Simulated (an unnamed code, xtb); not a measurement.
Isomers of CH2B2F− in order of energy

5 gas-phase structures of CH2B2F−, found in a search over its isomers (lower ones may exist). Each was relaxed with GFN2-xTB:

A. `FB1[BH-]=C1`, a singlet
B. `FC1=[BH-]B1`, a singlet
C. `[BH-]#CBF`, a singlet
D. `[BH2-]=C=BF`, a singlet
E. `C#[B-]BF`, a singlet

Q: Make a reasoned guess at their ranking by r2SCAN-D4/def2-SVPD//GFN2-xTB single-point energy.

A: Calculated order at r2SCAN-D4/def2-SVPD//GFN2-xTB: C (0.000), A (0.012), D (0.640), E (1.020), B (1.697) eV. Less than 1 kcal/mol parts C and A, so the order within that pair means little.

Energies above the lowest of each column, in eV; the last columns are at r2SCAN-D4/def2-SVPD geometries and were run for some of them only (a dash: not run or not comparable):

| structure | GFN2-xTB | HF/STO-3G | r2SCAN-D4/def2-SVPD//GFN2-xTB | r2SCAN-D4/def2-SVPD | CCSD(T)/def2-SVPD + ΔMP2/def2-TZVPPD |
| --- | --- | --- | --- | --- | --- |
| C | 0.000 | 0.597 | 0.000 | 0.037 | 0.000 |
| A | 0.717 | 0.000 | 0.012 | 0.000 | 0.138 |
| D | 0.278 | 0.908 | 0.640 | 0.658 | 0.683 |
| E | 1.157 | 1.964 | 1.020 | – | – |
| B | 1.600 | 1.021 | 1.697 | – | – |

CCSD(T)/def2-SVPD + ΔMP2/def2-TZVPPD puts C lowest of those it was run on; HF/STO-3G picks A, r2SCAN-D4/def2-SVPD picks A. Frequencies (r2SCAN-D4/def2-SVPD) were run for A, C, D alone. ΔMP2 is the change of the MP2 energy from the smaller to the larger basis.

Over these structures GFN2-xTB departs from r2SCAN-D4/def2-SVPD//GFN2-xTB by 0.275 eV on average once a common shift is removed. The r2SCAN-D4/def2-SVPD//GFN2-xTB energy: about 4.5 s on a shared host (unnamed code, xtb 6.7.1).

Hardware used for the timed runs behind this: one thread of AMD EPYC (Zen 3). The machines were shared with other jobs. The unnamed code was a development build.
